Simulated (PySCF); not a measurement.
Estimate the missing entries of this data sheet.

Species: C₆H₆BrN.
Numbering: `[NH2:1][c:2]1[cH:3][cH:4][cH:5][cH:6][c:7]1[Br:8]` (hydrogens: H9, H10 on N1; H11 on C3; H12 on C4; H13 on C5; H14 on C6)

Structure used (PBE0-D3(BJ)/def2-TZVP), in Å, numbered top down from 1:
```xyz
14
C6H6BrN angstrom
N      2.1682   -0.1596   -0.6837
C      0.8607   -0.0917   -0.2661
C      0.2652   -1.1602    0.4136
C     -1.0301   -1.0809    0.8863
C     -1.7821    0.0704    0.6972
C     -1.2168    1.1407    0.0243
C      0.0810    1.0557   -0.4467
Br     0.8193    2.5332   -1.3740
H      2.4390    0.4985   -1.3965
H      2.5423   -1.0842   -0.8107
H      0.8472   -2.0623    0.5715
H     -1.4566   -1.9293    1.4085
H     -2.7979    0.1376    1.0656
H     -1.7808    2.0499   -0.1422
```

```json
{"property": "rotational constants A, B, C", "level": "PBE0-D3(BJ)/def2-TZVP", "value": "2.884, 0.996, 0.741 GHz"}
{"property": "dipole moment", "level": "B97-2/pcSseg-2", "value": "1.85 D"}
{"property": "HOMO energy", "level": "B97-2/pcSseg-2", "value": "?"}
{"property": "LUMO energy", "level": "B97-2/pcSseg-2", "value": "?"}
{"property": "13C chemical shifts (computed TMS as zero) by class", "level": "GIAO B97-2/pcSseg-2", "value": "152.6 (C2), 140.3 (C6), 135.0 (C4), 127.2 (C7), 123.6 (C5), 119.6 (C3) ppm"}
{"property": "1H chemical shifts (computed TMS as zero) by class", "level": "GIAO B97-2/pcSseg-2", "value": "?"}
{"property": "isotropic shieldings of nuclei other than C and H, by class", "level": "GIAO B97-2/pcSseg-2", "value": "186 (N1), 2182 (Br8) ppm"}
```

The electronic properties come from PySCF, for the isolated species, density fitting. Geometry: PBE0-D3(BJ)/def2-TZVP; no solvent or vibrations. The calculation is non-relativistic and has no spin–orbit coupling, an omission that weighs most on bromine. Atoms bound to Br lack the heavy atom's spin–orbit term in their shielding, so their NMR values are less reliable. NMR classes are plain means over equivalent atoms (diastereotopic ones count apart unless rotation or inversion swaps them), as if these changed places fast; in this geometry the members of some classes differ.

Q: The HOMO energy?

A: -5.95 eV.

Q: Give the LUMO energy.

A: -0.47 eV.

Q: What are the 1H chemical shifts (computed TMS as zero) by class?

A: 7.56 (H14), 7.28 (H12), 6.83 (H13), 6.82 (H11), 4.04 (H9/H10) ppm.

The dipole equals about 6.2 × 10⁻³⁰ C·m (1 D = 3.33564 × 10⁻³⁰ C·m). The rotational constants make it an asymmetric top with κ = (2B − A − C)/(A − C) = -0.76, nearer the prolate limit (−1). With B = h/(8π²I), that is 505.379 GHz u Å² over I, the principal moments of inertia are 175.2, 507.3 and 682.2 u Å² (most abundant isotopes); the inertial defect Ic − Ia − Ib is -0.3 u Å² (zero for a rigid planar frame, negative otherwise).

For the NMR shielding job (B97-2/pcSseg-2), on an Intel Xeon at 2.50 GHz with 2 threads, shared host with 64 logical CPUs at a one-minute load of 62, this took 4.1 min wall, 6.4 min CPU and 2.8 GiB of memory at its peak.
